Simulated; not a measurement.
Reactions of `C[CH](C)[Cd][NH2]`.

Gas-phase electronic energies from the program, PBE0-D4/def2-TZVP geometries. CCSD(T)/CBS adds triple-zeta CCSD(T) − MP2 to the extrapolated MP2 energy (def2 sets, frozen cores). This one scheme is used for every species, atoms too. Open shells (•) are unrestricted, without spin–orbit coupling. Spin–orbit coupling would lower the free atoms: a little for C. Elements past krypton have def2 core potentials. For Br, Cd outer-core shells are correlated without core-valence functions, so the limit isn't a true one: a few kJ/mol of doubt a bond, and 10 to 20 or more in all where bonds break to atoms. Scalar relativity is left out up to krypton. Each species was taken in one conformer, which may not be the lowest.

Task: Order these by ΔE at CCSD(T)/CBS, lowest first. (Best estimate.)
A. `C[CH](C)[Cd][NH2]` → 3 C• + Cd (atom) + 9 H• + N•
B. `C[CH](C)[Cd][NH2]` + CH₄ → `[CH3][Cd][CH](C)C` + NH₃
C. `C[CH](C)[Cd][NH2]` + silanol → `[NH2][Cd][O][SiH3]` + propane
D. `C[CH](C)[Cd][NH2]` + HBr → `[NH2][Cd][Br]` + propane
E. `C[CH](C)[Cd][NH2]` + H₂O → `[NH2][Cd][OH]` + propane
F. `C[CH](C)[Cd][NH2]` + NH₃ → `[NH2][Cd][NH2]` + propane
G. `C[CH](C)[Cd][NH2]` → `[CH2]` (triplet) + `C[CH2][Cd][NH2]`
H. `C[CH](C)[Cd][NH2]` + `[F][Al]([SH])[Cl]` → `C[S][Al]([F])[Cl]` + `C[CH2][Cd][NH2]`

Result: D (-44.9 kcal/mol), C (-17.0 kcal/mol), E (-10.6 kcal/mol), F (-6.7 kcal/mol), H (+3.0 kcal/mol), B (+5.0 kcal/mol), G (+102.5 kcal/mol), A (+1156.3 kcal/mol).

Largest T1 diagnostic: 0.016, for `[NH2][Cd][OH]`.

Wall times of runs on species here (2 to 15 atoms): PBE0-D4/def2-TZVP relaxation (16 runs), 0.8 s to 4.9 min each on 2 to 4 threads, plus one NVIDIA H100 GPU for 2 of the runs; PBE0-D4/def2-TZVP vibrational analysis (15 runs), 0.8 s to 2.6 min each on 2 to 4 threads, plus one NVIDIA H100 GPU for one of the runs. They ran on various AMD EPYC, Arm Neoverse and Intel Xeon processors (where recorded). Some hosts and some GPUs were shared, so the times are rough. The program was a development build.
